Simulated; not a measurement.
All-electron atom: Cn I in [Rn] 5f14 6d10 7s2 (a chosen configuration; the ground configuration is not known).

All-electron calculation, scalar-relativistic Kohn-Sham, LDA (Slater exchange, Perdew-Wang correlation), spin-unpolarised, spherical densities, finite nucleus; Fermi nuclear charge, rms radius 6.07 fm (estimated from 0.836 A^(1/3) + 0.57 fm). Program: a radial shooting solver on a logarithmic mesh with Libxc functionals.

Energy parts (hartree):
| part | energy |
|---|---|
| total | -46886.9235 |
| kinetic | 62011.0628 |
| electron-nucleus | -124955.5936 |
| Hartree | 16718.4817 |
| exchange-correlation | -660.8744 |

Orbitals (lengths in bohr, moments of r in powers of bohr; <r^-3> diverges for s and p1/2):
| orbital | occ. | eigenvalue (hartree) | <r^-3> |
|---|---|---|---|
| 1s | 2 | -7056.174 | - |
| 2s | 2 | -1436.199 | - |
| 2p | 6 | -1079.780 | 116000 |
| 3s | 2 | -384.6432 | - |
| 3p | 6 | -289.5659 | 30530 |
| 3d | 10 | -231.6966 | 2681 |
| 4s | 2 | -109.5851 | - |
| 4p | 6 | -78.81904 | 8861 |
| 4d | 10 | -56.81825 | 733.5 |
| 4f | 14 | -36.37309 | 172.2 |
| 5s | 2 | -28.26134 | - |
| 5p | 6 | -17.99340 | 2542 |
| 5d | 10 | -9.98571 | 185.4 |
| 5f | 14 | -2.67248 | 31.45 |
| 6s | 2 | -5.00332 | - |
| 6p | 6 | -2.26004 | 504.2 |
| 6d | 10 | -0.30615 | 19.56 |
| 7s | 2 | -0.35095 | - |
| 7p | 0 | -0.03530 | 20.96 |

The highest occupied level is 6d at -8.331 eV. The density falls to 0.001 e/bohr^3 at r = 4.29 bohr. The electron density at the nucleus is 4.034e+07 e/bohr^3 (large components only). Summed over all electrons, <r^2> = 78.05 bohr^2, which gives a Langevin (diamagnetic) susceptibility term of -61.8 x 10^-6 cm^3/mol.

Run on one thread of a shared host, so times are rough (Arm Neoverse V2): 0.2 s of CPU time, 0.2 s wall, 15 iterations on 2440 mesh points.
